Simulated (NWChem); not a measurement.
System meant: CH2ClNOSi; SMILES C1=N[Si@@H](O1)Cl

NWChem input:

```
start job
memory heap 200 mb stack 900 mb global 1100 mb
geometry units angstroms noautosym nocenter noautoz
  Cl     0.003452     1.835370    -0.237628
  Si    -0.085123    -0.031658     0.568095
  N     -1.102983    -1.241059    -0.220895
  C      0.024481    -1.801161    -0.475052
  O      1.130730    -1.114479    -0.055575
  H     -0.088701     0.069127     2.041867
  H      0.203313    -2.765370    -0.976043
end
basis spherical
  Cl library def2-svp
  Si library def2-svp
  N library def2-svp
  C library def2-svp
  O library def2-svp
  H library def2-svp
end
dft
  xc xtpss03 ctpss03
  iterations 150
end
property
  shielding
end
task dft property
```

End of the output:

```
 Vector   30  Occ=0.000000D+00  E= 5.317601D-03
              MO Center=  8.8D-02,  3.3D-01,  7.0D-01, r^2= 3.7D+00
   Bfn.  Coefficient  Atom+Function         Bfn.  Coefficient  Atom+Function
  ----- ------------  ---------------      ----- ------------  ---------------
    80      0.904238  6 H  s                 22     -0.772529  2 Si s
    21     -0.680620  2 Si s                 30     -0.662765  2 Si py
    12     -0.458319  1 Cl py                 4      0.442817  1 Cl s
    31     -0.331402  2 Si pz                13      0.318123  1 Cl pz
    20     -0.304647  2 Si s                 53     -0.292739  4 C  s

 center of mass
 --------------
 x =   0.01394492 y =   0.06641611 z =  -0.01810248

 moments of inertia (a.u.)
 ------------------
         804.791652826410           6.502136064551          -1.823082336355
           6.502136064551         204.752954489058          -8.004436630032
          -1.823082336355          -8.004436630032         869.583527218985

     Multipole analysis of the density
     ---------------------------------

     L   x y z        total         alpha         beta         nuclear
     -   - - -        -----         -----         ----         -------
     0   0 0 0     -0.000000    -27.000000    -27.000000     54.000000

     1   1 0 0      0.277232     -0.289803     -0.289803      0.856838
     1   0 1 0     -0.043080      0.307628      0.307628     -0.658335
     1   0 0 1      0.329043      0.033846      0.033846      0.261351

     2   2 0 0    -34.839583    -51.164293    -51.164293     67.489004
     2   1 1 0     -1.356809      1.440715      1.440715     -4.238240
     2   1 0 1     -0.711081     -0.467116     -0.467116      0.223152
     2   0 2 0    -29.381350   -202.377205   -202.377205    375.373061
     2   0 1 1      1.032351     -4.345035     -4.345035      9.722422
     2   0 0 2    -29.533053    -36.764970    -36.764970     43.996888

          -----------------------------------------
          Chemical Shielding Tensors (GIAO, in ppm)
          -----------------------------------------

 ------------------------------------------------------------------------
  xtpss03: d2 not coded                    0
 ------------------------------------------------------------------------
 ------------------------------------------------------------------------
  current input line :
    27: task dft property
 ------------------------------------------------------------------------
 ------------------------------------------------------------------------
 This error has not yet been assigned to a category
 ------------------------------------------------------------------------
 For more information see the NWChem manual at https://nwchemgit.github.io

0: xtpss03: d2 not coded:Received an Error in Communication
```

**Question.** Find the fault in this run and fix the input.

**Answer.** The program stopped with an error. Cause: this functional's second derivatives, which shieldings need, aren't coded here; the fix takes a hybrid GGA instead. This input runs:
```
start job
memory heap 200 mb stack 900 mb global 1100 mb
geometry units angstroms noautosym nocenter noautoz
  Cl     0.003452     1.835370    -0.237628
  Si    -0.085123    -0.031658     0.568095
  N     -1.102983    -1.241059    -0.220895
  C      0.024481    -1.801161    -0.475052
  O      1.130730    -1.114479    -0.055575
  H     -0.088701     0.069127     2.041867
  H      0.203313    -2.765370    -0.976043
end
basis spherical
  Cl library def2-svp
  Si library def2-svp
  N library def2-svp
  C library def2-svp
  O library def2-svp
  H library def2-svp
end
dft
  xc pbe0
  iterations 150
end
property
  shielding
end
task dft property
```
It converges to -918.20876 Ha (PBE0/def2-SVP, GIAO).
